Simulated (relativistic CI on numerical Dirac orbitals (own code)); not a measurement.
Radial parameters of Db XXIV

Computed by Dirac-Coulomb-Breit CI, separate exchange-only KLI orbitals for each configuration, model QED (radiative potential, 1s self-energy scaled to tabulated hydrogen-like ionisation energies), unscaled Slater integrals (own radial code, finite nucleus).

Slater integrals F^k, G^k are unscaled and averaged over j, outside the closed core [Xe] 4f14; ζ comes from projecting the Hamiltonian with its Breit term on Σ l·s of the shell.

- 5d10.5f2.6s2: F^2(5f,5f) = 146690, F^4(5f,5f) = 99742, F^6(5f,5f) = 75013, ζ(5f) = 11317 cm⁻¹; <r>(5f) = 0.6999, <r^2>(5f) = 0.5565 (bohr units).
- 5d10.5f3.6s: F^2(5f,5f) = 146220, F^4(5f,5f) = 99419, F^6(5f,5f) = 74761, ζ(5f) = 11155, G^3(5f,6s) = 55083 cm⁻¹; <r>(5f) = 0.7025, <r^2>(5f) = 0.5606, <r>(6s) = 0.9217, <r^2>(6s) = 0.9417 (bohr units).
- 5d10.5f2.6s.6p: F^2(5f,5f) = 146930, F^4(5f,5f) = 99920, F^6(5f,5f) = 75155, ζ(5f) = 11472, G^3(5f,6s) = 54782, F^2(5f,6p) = 95596, G^2(5f,6p) = 40901, G^4(5f,6p) = 34963, G^1(6s,6p) = 125820, ζ(6p) = 266350 cm⁻¹; <r>(5f) = 0.6987, <r^2>(5f) = 0.5546, <r>(6s) = 0.9195, <r^2>(6s) = 0.9373, <r>(6p) = 1.021, <r^2>(6p) = 1.16 (bohr units).

Averages of the first 10 configurations, taken without configuration mixing, which lowers the lowest level and can move excited configurations by several eV; other configurations of the list can lie among them:

```
 Configuration  Parity  States  Average energy above the lowest level (eV)
  5d10.5f2.6s2    even      91                                         7.3
   5d10.5f3.6s     odd     728                                        19.2
5d10.5f2.6s.6p     odd    1092                                        77.5
5d10.5f.6s2.6p    even      84                                        66.0
5d10.5f2.6s.6d    even    1820                                       159.4
5d10.5f.6s.6p2     odd     420                                       138.5
5d10.5f.6s2.5g     odd     252                                       177.5
   5d9.5f3.6s2     odd    3640                                       189.6
   5d10.5f3.6d     odd    3640                                       171.3
5d10.5f.6s2.6d     odd     140                                       150.0
```

Timing: the calculation behind this took 3.7 s of wall time on one thread of Arm Neoverse N1. The host was shared with other jobs.
